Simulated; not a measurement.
Numerical settings for the astatine ion At19+, [Kr] 4d10 4f14 5s2 5p4. Calculated with a radial shooting solver on a logarithmic mesh with Libxc functionals: Dirac Kohn-Sham, LDA (Slater exchange, Perdew-Wang correlation), spin-unpolarised, spherical densities, point nucleus; open shells are shared between the two j in proportion to 2j + 1. The defaults (mesh step 0.008 in ln r, mesh end at 40 bohr or more with all orbitals vanishing there, Anderson mixing 0.5 over 9 steps, residual threshold near 1e-9 with the energy settled to 1e-9 hartree or 1e-11 of itself, here a cap of 56 iterations) give E = -22785.513 hartree and 5p3/2 at -481.43 eV in 15 iterations. Run on one thread of a shared host, so times are rough (Arm Neoverse N1): 0.2 s of CPU time, 0.2 s wall, 15 iterations on 2476 mesh points. Changes against that run (0 stands for a change within the tolerance of the run):

setting                     iterations  converged  E (mhartree)  e(5p3/2) (meV)  CPU (s)
mesh step in ln r 0.012             15        yes             0               0     0.14
mesh step in ln r 0.12               4         no      diverged               -     0.01
mesh step in ln r 0.03              15        yes       +0.0169        +0.00429     0.07
mesh end (bohr) 1                   14        yes     +3.15e+04        +1.8e+05     0.17
mesh end (bohr) 3                   15        yes      +0.00226         +0.0492     0.19
residual threshold 0.001             9        yes             0          -0.136     0.15
residual threshold 1e-05            11        yes             0           -0.19     0.17
mixing 2.5                          16        yes             0               0     0.22
linear mixing, mixing 0.05          56         no         +33.5       -9.83e+03     0.69
linear mixing, mixing 0.8           29        yes             0               0     0.33
mixing history 3                    16        yes             0               0     0.21
iteration cap 3                      3         no     +1.76e+03       -1.24e+04     0.06

Settings that end as converged yet miss the energy by more than 1 mhartree: mesh end (bohr) 1 (+31.5 hartree). A mesh that ends early acts as a hard wall.
